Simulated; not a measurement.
Relaxation path of O3Ti2 (start arrangement: planar ring, atoms in the order Ti-O-O-O-Ti). Calculation: B3LYP (VWN5)-D3(BJ)/def2-TZVP, restricted as run.

```xyz
5

Ti     1.8499     0.0000     0.0000
O      0.5717     1.7594     0.0000
O     -1.4966     1.0874     0.0000
O     -1.4966    -1.0874     0.0000
Ti     0.5717    -1.7594     0.0000
```
Charge 0, spin multiplicity 1.

Energy above the end point at the optimiser's evaluations (trial steps that it rejected included):

(evaluation, kcal/mol): (1, 145.72); (2, 67.99); (3, 19.87); (4, 15.70); (5, 9.57); (6, 3.58); (7, 36.52); (8, 0.55); (9, 0.48); (10, 0.01); (11, 0.00); (12, 0.00)

Distances along the way (Å):

| evaluation | O2–O3 | O3–O4 |
|---|---|---|
| 1 | 2.17 | 2.17 |
| 3 | 1.78 | 1.78 |
| 5 | 1.56 | 1.57 |
| 7 | 1.23 | 1.24 |
| 9 | 1.42 | 1.42 |
| 12 | 1.43 | 1.43 |

Outcome: the atoms rearrange to a network that is planar, 5 bonds (3 O with 2 neighbours, 2 Ti with 2 neighbours); minimum (C2v). The multiplicity was held at 1; other spin states were not compared, and one may lie lower. Another start of this set ends 252.9 kcal/mol lower at this level (three-dimensional, 7 bonds (3 O with 2 neighbours, 2 Ti with 4 neighbours); D3h).
